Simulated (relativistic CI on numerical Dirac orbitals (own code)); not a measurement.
Radial Dirac CI calculation of U I.

Command:

```sh
python run_levels.py task.json out
```

Input:

```
atom U  Z=92  charge=0  electrons=92
nucleus A=238  rms_radius_fm=5.8571
hamiltonian dirac-coulomb  breit=on  qed=on  c_scale=0.8
orbitals kli  potential=per-configuration
slater_scale 1
correlation none
mixing on
grid step=0.0125 r_max=323.6
scf mixing=0.4 start=green max_iterations=150 tolerance=1e-05 node_fill=0.2
configurations
  [Rn] 5f3 6d 7s2
  [Rn] 5f3 7s2 7p
end
```

Output:

```
SCF 1: [Rn] 5f3 6d 7s2
 iter      energy (Ha)   residual   last orbital (Ha)
    1    -30209.574798   3.08e+00     -0.26519
    2    -30239.116558   1.33e+00     -0.21423
    3    -30244.483846   9.41e-01     -0.43623
    4    -30246.317271   3.26e-01     -0.42212
    5    -30246.564075   1.44e-01     -0.38063
    6    -30246.603135   1.82e-02     -0.34394
    7    -30246.602104   1.91e-02     -0.34592
    8    -30246.605084   4.78e-03     -0.32809
    9    -30246.604963   2.94e-03     -0.32622
   10    -30246.604895   9.36e-04     -0.32393
   11    -30246.604833   2.49e-05     -0.32286
   12    -30246.604836   1.09e-05     -0.32286
   13    -30246.604834   4.21e-07     -0.32286
SCF 2: [Rn] 5f3 7s2 7p
 iter      energy (Ha)   residual   last orbital (Ha)
    1    -30209.768443   3.08e+00     -0.10214
    2    -30239.134790   1.33e+00     -0.09525
    3    -30244.504998   9.40e-01     -0.20813
    4    -30246.301611   3.44e-01     -0.18926
    5    -30246.613383   4.87e-02     -0.13595
    6    -30246.613048   4.82e-02     -0.13638
    7    -30246.604412   2.56e-02     -0.17326
    8    -30246.610746   3.34e-02     -0.15426
    9    -30246.605167   2.10e-02     -0.17456
   10    -30246.601181   1.60e-02     -0.19507
   11    -30246.605137   2.72e-03     -0.19765
   12    -30246.605420   1.17e-03     -0.20104
   13    -30246.605311   1.02e-03     -0.20093
   14    -30246.605297   8.71e-04     -0.20093
   15    -30246.605585   9.24e-04     -0.20087
   16    -30246.605611   6.30e-04     -0.20078
   17    -30246.605661   1.60e-04     -0.20066
   18    -30246.605655   6.91e-06     -0.20063
orbital energies (Ha): 6s -2.3336  6p1/2 -1.5541  6p3/2 -0.8646  7s -0.3229  5f5/2 -0.1321  5f7/2 -0.0986  6d3/2 -0.1995  6d5/2 -0.1751
configuration averages (Ha): Dirac-Coulomb, Breit, QED
  5f3 6d                      -30246.604834   66.763868   52.493436
  5f3 7p                      -30246.605656   66.763990   52.493718
levels: no., configuration, term, J, E (cm-1), weight
   1 5f3 6d                 5L*  6                0.0  0.74
   2 5f3 6d                 5K*  5             2012.2  0.75
   3 5f3 7p                 5K   5             2416.7  0.58
   4 5f3 7p                 3H   4             4210.7  0.43
   5 5f3 6d                 5L*  7             4500.0  0.82
   6 5f3 6d                 5K*  6             5928.2  0.81
   7 5f3 6d                 5H*  3             6835.4  0.55
   8 5f3 6d                 3P*  0             7793.7  0.61
   9 5f3 6d                 3I*  5             8439.3  0.47
  10 5f3 7p                 5K   6             8538.6  0.61
  11 5f3 6d                 3K*  6             8870.6  0.23
  12 5f3 6d                 5H*  4             9101.1  0.41
  13 5f3 7p                 5I   5             9403.3  0.39
  14 5f3 6d                 5L*  8             9501.2  0.91
lowest total energy -30127.512353 Ha
end: converged
```

Against the reference input this run has: speed of light × 0.8, node fill of the KLI weights 0.2, SCF tolerance 1e-05. The reference run ends at -27988.299809 Ha with Breit and QED terms. With a changed speed of light or nuclear radius the levels are not those of the real ion, and the QED model is not rescaled.

With so few configurations and no correlation, terms lie too far apart (by 10 to 50 % or more near neutrality), their order can be wrong, and levels of other configurations are missing. Terms and fine structure of an open d or f shell near neutrality can be off by tens of per cent either way.
